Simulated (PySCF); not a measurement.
PySCF input for B(H)3(OH2) (BH5O), SMILES B.O (of its parts, which are bonded in the computed structure), neutral, multiplicity 1, B3LYP/def2-TZVPD. Coordinates come from a B3LYP-D3(BJ)/def2-TZVP optimisation.

```python
import numpy as np
from pyscf import gto, scf, dft, lo
from pyscf.data import radii
from pyscf.prop.polarizability import rks as pol

mol = gto.M(
    atom='''
    B     0.95599357   -0.01700781    0.00000000
    H     1.23137981    0.55246479    1.01882037
    H     1.13869990   -1.20771626    0.00000002
    H     1.23137982    0.55246477   -1.01882039
    O    -0.76831862    0.10949622   -0.00000000
    H    -1.11743921   -0.34407198    0.77853999
    H    -1.11743921   -0.34407200   -0.77853998
    ''',
    basis='def2-TZVPD',
    charge=0,
    spin=0,
    symmetry=True,
    max_memory=1600,
    verbose=4,
)
mf = dft.RKS(mol, xc='b3lyp').density_fit(auxbasis='def2-universal-jkfit')
mf.grids.level = 3
mf.conv_tol = 1e-10
mf.max_cycle = 100
mf.kernel()
mf.analyze()

# [left out here: the lines that compute and print the populations, bond orders, multipoles, ESP charges and polarizability]
```

Log of the run:

```
PySCF version 2.14.0

[INPUT] verbose = 4
[INPUT] num. atoms = 7
[INPUT] num. electrons = 18
[INPUT] charge = 0
[INPUT] spin (= nelec alpha-beta = 2S) = 0
[INPUT] symmetry True subgroup None
[INPUT] Mole.unit = angstrom
[INPUT] Symbol           X                Y                Z      unit          X                Y                Z       unit  Magmom
[INPUT]  1 B      0.955993570000  -0.017007810000   0.000000000000 AA    1.806566024145  -0.032140102879   0.000000000000 Bohr   0.0
[INPUT]  2 H      1.231379810000   0.552464790000   1.018820370000 AA    2.326970596219   1.044007146565   1.925291469428 Bohr   0.0
[INPUT]  3 H      1.138699900000  -1.207716260000   0.000000020000 AA    2.151830949070  -2.282252967584   0.000000037795 Bohr   0.0
[INPUT]  4 H      1.231379820000   0.552464770000  -1.018820390000 AA    2.326970615116   1.044007108771  -1.925291507223 Bohr   0.0
[INPUT]  5 O     -0.768318620000   0.109496220000   0.000000000000 AA   -1.451911768204   0.206917867475   0.000000000000 Bohr   0.0
[INPUT]  6 H     -1.117439210000  -0.344071980000   0.778539990000 AA   -2.111654067750  -0.650201809337   1.471227358122 Bohr   0.0
[INPUT]  7 H     -1.117439210000  -0.344072000000  -0.778539980000 AA   -2.111654067750  -0.650201847131  -1.471227339224 Bohr   0.0

nuclear repulsion = 37.8033096750965
point group symmetry = Cs
symmetry origin: [9.86864911e-17 3.14954356e-09 1.04984785e-09]
symmetry axis x: [ 1.00000000e+00 -1.75683250e-09 -1.80945943e-09]
symmetry axis y: [-1.75683250e-09 -1.00000000e+00 -3.04728797e-09]
symmetry axis z: [ 1.80945942e-09 -3.04728792e-09  1.00000000e+00]
num. orbitals of irrep A' = 77
num. orbitals of irrep A" = 45
number of shells = 52
number of NR pGTOs = 162
number of NR cGTOs = 122
basis = def2-TZVPD
ecp = {}


[settings echo left out]
init E= -102.98411764027
HOMO (A') = -0.36980489417747  LUMO (A') = -0.0584559257287403  gap/eV = 8.47224
cycle= 1 E= -103.047921467474  delta_E= -0.0638  |g|= 0.547  |ddm|= 1.57
HOMO (A') = -0.23415790293463  LUMO (A') = -0.0365919888012911  gap/eV = 5.37604
cycle= 2 E= -103.004742046213  delta_E= 0.0432  |g|= 0.764  |ddm|= 0.847
HOMO (A') = -0.283373808487287  LUMO (A') = -0.0514607816574184  gap/eV = 6.31067
cycle= 3 E= -103.109159355759  delta_E= -0.104  |g|= 0.0889  |ddm|= 0.45
HOMO (A') = -0.298657587063694  LUMO (A') = -0.0455844327124808  gap/eV = 6.88647
cycle= 4 E= -103.110856778575  delta_E= -0.0017  |g|= 0.0198  |ddm|= 0.0684
HOMO (A') = -0.295664408394014  LUMO (A') = -0.0445749488246676  gap/eV = 6.83249
cycle= 5 E= -103.110970059116  delta_E= -0.000113  |g|= 0.00333  |ddm|= 0.0176
HOMO (A') = -0.295891955664445  LUMO (A') = -0.0448407423024229  gap/eV = 6.83145
cycle= 6 E= -103.110973025532  delta_E= -2.97e-06  |g|= 0.000442  |ddm|= 0.0033
HOMO (A') = -0.295809282394114  LUMO (A') = -0.0448462884792704  gap/eV = 6.82905
cycle= 7 E= -103.11097306872  delta_E= -4.32e-08  |g|= 5.57e-05  |ddm|= 0.000429
HOMO (A') = -0.29582364357384  LUMO (A') = -0.0448446726380993  gap/eV = 6.82949
cycle= 8 E= -103.110973069554  delta_E= -8.34e-10  |g|= 7.82e-06  |ddm|= 6.49e-05
HOMO (A') = -0.295823687632357  LUMO (A') = -0.0448446314613165  gap/eV = 6.82949
cycle= 9 E= -103.110973069571  delta_E= -1.72e-11  |g|= 1.56e-06  |ddm|= 8.63e-06
HOMO (A') = -0.295823651209712  LUMO (A') = -0.044844574767442  gap/eV = 6.82949
Extra cycle  E= -103.110973069571  delta_E= 2.27e-13  |g|= 2.02e-06  |ddm|= 2.48e-06
converged SCF energy = -103.110973069571
**** SCF Summaries ****
Total Energy =                        -103.110973069570861
Nuclear Repulsion Energy =              37.803309675096529
One-electron Energy =                 -214.028058112770907
Two-electron Energy =                   73.113775368103518
Two-electron Coulomb Energy =           87.626273076825754
DFT Exchange-Correlation Energy =      -14.512497708722240
HOMO-LUMO gap [eV] =                     6.829488532013706
Wave-function symmetry = A'
occupancy for each irrep:     A'   A"
                               7    2
**** MO energy ****
MO #1 (A' #1), energy= -19.2292266722945 occ= 2
MO #2 (A' #2), energy= -6.70554865485568 occ= 2
MO #3 (A' #3), energy= -1.11236787692201 occ= 2
MO #4 (A" #1), energy= -0.626628827659382 occ= 2
MO #5 (A' #4), energy= -0.554990604580158 occ= 2
MO #6 (A' #5), energy= -0.455867031235396 occ= 2
MO #7 (A' #6), energy= -0.395568825956143 occ= 2
MO #8 (A" #2), energy= -0.303487408744161 occ= 2
MO #9 (A' #7), energy= -0.295823651209712 occ= 2
MO #10 (A' #8), energy= -0.044844574767442 occ= 0
MO #11 (A" #3), energy= 0.0206133658208731 occ= 0
MO #12 (A' #9), energy= 0.0274737364843105 occ= 0
MO #13 (A' #10), energy= 0.0487526085189695 occ= 0
MO #14 (A' #11), energy= 0.0584056633087939 occ= 0
MO #15 (A" #4), energy= 0.0882281083394905 occ= 0
MO #16 (A' #12), energy= 0.0890417019897036 occ= 0
MO #17 (A" #5), energy= 0.108577536971318 occ= 0
MO #18 (A' #13), energy= 0.111528397259175 occ= 0
MO #19 (A' #14), energy= 0.122968946600734 occ= 0
[...]
MO #84 (A' #53), energy= 2.08119892087995 occ= 0
MO #85 (A' #54), energy= 2.21055129797103 occ= 0
MO #86 (A" #32), energy= 2.25625424304186 occ= 0
MO #87 (A' #55), energy= 2.27648645774943 occ= 0
MO #88 (A' #56), energy= 2.33871578520601 occ= 0
MO #89 (A" #33), energy= 2.3726450415994 occ= 0
MO #90 (A' #57), energy= 2.3876170402634 occ= 0
MO #91 (A' #58), energy= 2.4597266942022 occ= 0
MO #92 (A" #34), energy= 2.53032474797906 occ= 0
MO #93 (A' #59), energy= 2.56428661369835 occ= 0
MO #94 (A' #60), energy= 2.67948968722621 occ= 0
MO #95 (A" #35), energy= 2.70177227798961 occ= 0
MO #96 (A' #61), energy= 2.74880596595528 occ= 0
MO #97 (A" #36), energy= 2.81521787986782 occ= 0
MO #98 (A" #37), energy= 2.84533883917397 occ= 0
MO #99 (A' #62), energy= 2.95298676790238 occ= 0
MO #100 (A' #63), energy= 3.04358436261537 occ= 0
MO #101 (A' #64), energy= 3.15654518345386 occ= 0
MO #102 (A" #38), energy= 3.18643153448969 occ= 0
MO #103 (A" #39), energy= 3.25029051331299 occ= 0
MO #104 (A' #65), energy= 3.26304846799971 occ= 0
MO #105 (A' #66), energy= 3.42159166558708 occ= 0
MO #106 (A' #67), energy= 3.68209115908954 occ= 0
MO #107 (A' #68), energy= 3.84978817890944 occ= 0
MO #108 (A" #40), energy= 4.0476756760622 occ= 0
MO #109 (A' #69), energy= 5.18534521141299 occ= 0
MO #110 (A' #70), energy= 5.28776849745555 occ= 0
MO #111 (A" #41), energy= 5.40520742535805 occ= 0
MO #112 (A' #71), energy= 5.42174516890501 occ= 0
MO #113 (A" #42), energy= 5.47312475691633 occ= 0
MO #114 (A" #43), energy= 5.94931278572685 occ= 0
MO #115 (A' #72), energy= 6.28346948789875 occ= 0
MO #116 (A' #73), energy= 6.52860299660574 occ= 0
MO #117 (A" #44), energy= 6.54901814905807 occ= 0
MO #118 (A' #74), energy= 6.69105920785757 occ= 0
MO #119 (A' #75), energy= 6.99503156096327 occ= 0
MO #120 (A" #45), energy= 7.0303086634624 occ= 0
MO #121 (A' #76), energy= 14.6932317122905 occ= 0
MO #122 (A' #77), energy= 43.7686109927912 occ= 0
 ** Mulliken pop on meta-lowdin orthogonal AOs  **
 ** Mulliken pop  **
pop of  0 B 1s            1.99970
pop of  0 B 2s            0.89175
pop of  0 B 3s            0.00254
pop of  0 B 4s            0.00008
pop of  0 B 5s            0.00017
pop of  0 B 6s            0.00010
pop of  0 B 2px           0.34366
pop of  0 B 2py           0.98840
pop of  0 B 2pz           1.01617
pop of  0 B 3px           0.00243
pop of  0 B 3py           0.00333
pop of  0 B 3pz           0.00351
pop of  0 B 4px           0.00052
pop of  0 B 4py           0.00069
pop of  0 B 4pz           0.00079
pop of  0 B 3dxy          0.00063
pop of  0 B 3dyz          0.00134
pop of  0 B 3dz^2         0.00218
pop of  0 B 3dxz          0.00019
pop of  0 B 3dx2-y2       0.00235
pop of  0 B 4dxy          0.00021
pop of  0 B 4dyz          0.00025
pop of  0 B 4dz^2         0.00014
pop of  0 B 4dxz          0.00072
pop of  0 B 4dx2-y2       0.00025
pop of  0 B 5dxy          0.00012
pop of  0 B 5dyz          0.00000
pop of  0 B 5dz^2         0.00013
pop of  0 B 5dxz          0.00082
pop of  0 B 5dx2-y2       0.00043
pop of  0 B 4f-3          0.00011
pop of  0 B 4f-2          0.00002
pop of  0 B 4f-1          0.00064
pop of  0 B 4f+0          0.00003
pop of  0 B 4f+1          0.00012
pop of  0 B 4f+2          0.00002
pop of  0 B 4f+3          0.00022
pop of  1 H 1s            1.01239
pop of  1 H 2s            0.00183
pop of  1 H 3s            0.00073
pop of  1 H 2px           0.00037
pop of  1 H 2py           0.00036
pop of  1 H 2pz           0.00046
pop of  1 H 3px           0.00040
pop of  1 H 3py           0.00047
pop of  1 H 3pz           0.00046
pop of  2 H 1s            1.02860
pop of  2 H 2s            0.00149
pop of  2 H 3s            0.00071
pop of  2 H 2px           0.00036
pop of  2 H 2py           0.00063
pop of  2 H 2pz           0.00018
pop of  2 H 3px           0.00031
pop of  2 H 3py           0.00035
pop of  2 H 3pz           0.00059
pop of  3 H 1s            1.01239
pop of  3 H 2s            0.00183
pop of  3 H 3s            0.00073
pop of  3 H 2px           0.00037
pop of  3 H 2py           0.00036
pop of  3 H 2pz           0.00046
pop of  3 H 3px           0.00040
pop of  3 H 3py           0.00047
pop of  3 H 3pz           0.00046
pop of  4 O 1s            1.99994
pop of  4 O 2s            1.57488
pop of  4 O 3s            0.00148
pop of  4 O 4s            0.00090
pop of  4 O 5s            0.00016
pop of  4 O 6s            0.00003
pop of  4 O 2px           1.63267
pop of  4 O 2py           1.81010
pop of  4 O 2pz           1.37670
pop of  4 O 3px           0.00175
pop of  4 O 3py           0.00178
pop of  4 O 3pz           0.00513
pop of  4 O 4px           0.00023
pop of  4 O 4py           0.00061
pop of  4 O 4pz           0.00035
pop of  4 O 5px           0.00027
pop of  4 O 5py           0.00057
pop of  4 O 5pz           0.00005
pop of  4 O 3dxy          0.00294
pop of  4 O 3dyz          0.00426
pop of  4 O 3dz^2         0.00083
pop of  4 O 3dxz          0.00107
pop of  4 O 3dx2-y2       0.00203
pop of  4 O 4dxy          0.00030
pop of  4 O 4dyz          0.00008
pop of  4 O 4dz^2         0.00016
pop of  4 O 4dxz          0.00009
pop of  4 O 4dx2-y2       0.00042
pop of  4 O 5dxy          0.00014
pop of  4 O 5dyz          0.00021
pop of  4 O 5dz^2         0.00036
pop of  4 O 5dxz          0.00052
pop of  4 O 5dx2-y2       0.00019
pop of  4 O 4f-3          0.00005
pop of  4 O 4f-2          0.00016
pop of  4 O 4f-1          0.00051
pop of  4 O 4f+0          0.00006
pop of  4 O 4f+1          0.00029
pop of  4 O 4f+2          0.00000
pop of  4 O 4f+3          0.00013
pop of  5 H 1s            0.60507
pop of  5 H 2s            0.00555
pop of  5 H 3s            0.00617
pop of  5 H 2px           0.00071
pop of  5 H 2py           0.00157
pop of  5 H 2pz           0.00140
pop of  5 H 3px           0.00066
pop of  5 H 3py           0.00029
pop of  5 H 3pz           0.00091
pop of  6 H 1s            0.60507
pop of  6 H 2s            0.00555
pop of  6 H 3s            0.00617
pop of  6 H 2px           0.00071
pop of  6 H 2py           0.00157
pop of  6 H 2pz           0.00140
pop of  6 H 3px           0.00066
pop of  6 H 3py           0.00029
pop of  6 H 3pz           0.00091
 [note: PySCF takes these on meta-Lowdin orbitals]
 ** Mulliken atomic charges  **
charge of    0B =     -0.26475
charge of    1H =     -0.01747
charge of    2H =     -0.03322
charge of    3H =     -0.01747
charge of    4O =     -0.42239
charge of    5H =      0.37765
charge of    6H =      0.37765
Dipole moment(X, Y, Z, Debye): -4.08183, -1.25848,  0.00000
Mulliken charges [ 0.0157 -0.0978 -0.0881 -0.0978 -0.4661  0.3671  0.3671] spin [0. 0. 0. 0. 0. 0. 0.]
lowdin charges [-0.2275 -0.0054 -0.0083 -0.0054  0.011   0.1178  0.1178] spin [0. 0. 0. 0. 0. 0. 0.]
meta_lowdin charges [-0.2647 -0.0175 -0.0332 -0.0175 -0.4224  0.3777  0.3777] spin [0. 0. 0. 0. 0. 0. 0.]
IAO charges [-0.2498 -0.0187 -0.0354 -0.0187 -0.4728  0.3977  0.3977] spin [0. 0. 0. 0. 0. 0. 0.]
bond order B1-H2: Mayer 0.972, Wiberg (Lowdin) 0.867
bond order B1-H3: Mayer 0.995, Wiberg (Lowdin) 0.866
bond order H2-H3: Mayer 0.003, Wiberg (Lowdin) 0.132
bond order B1-H4: Mayer 0.972, Wiberg (Lowdin) 0.867
bond order H2-H4: Mayer 0.011, Wiberg (Lowdin) 0.131
bond order H3-H4: Mayer 0.003, Wiberg (Lowdin) 0.132
bond order B1-O5: Mayer 0.526, Wiberg (Lowdin) 1.163
bond order H2-O5: Mayer 0.015, Wiberg (Lowdin) 0.162
bond order H3-O5: Mayer -0.015, Wiberg (Lowdin) 0.158
bond order H4-O5: Mayer 0.015, Wiberg (Lowdin) 0.162
bond order B1-H6: Mayer 0.003, Wiberg (Lowdin) 0.110
bond order O5-H6: Mayer 0.865, Wiberg (Lowdin) 1.097
bond order B1-H7: Mayer 0.003, Wiberg (Lowdin) 0.110
bond order O5-H7: Mayer 0.865, Wiberg (Lowdin) 1.097
dipole / D [-4.0818 -1.2585  0.    ] traceless quadrupole (Buckingham) / D A [[ 0.9026  3.037  -0.    ]
 [ 3.037  -2.4758  0.    ]
 [-0.      0.      1.5732]]
ESP charges [ 0.1781 -0.1258 -0.1877 -0.1258 -0.5794  0.4203  0.4203]
Isotropic polarizability 28.0697069246
Polarizability anisotropy 1.45800316848
 [note: both in bohr^3. PySCF forms this anisotropy from the diagonal elements only (28.823, 27.161, 28.225); it leaves out the xy element, 0.741, so the true, rotation-invariant anisotropy is larger]
```

The run converged.

Cost: roughly 15 core-seconds.
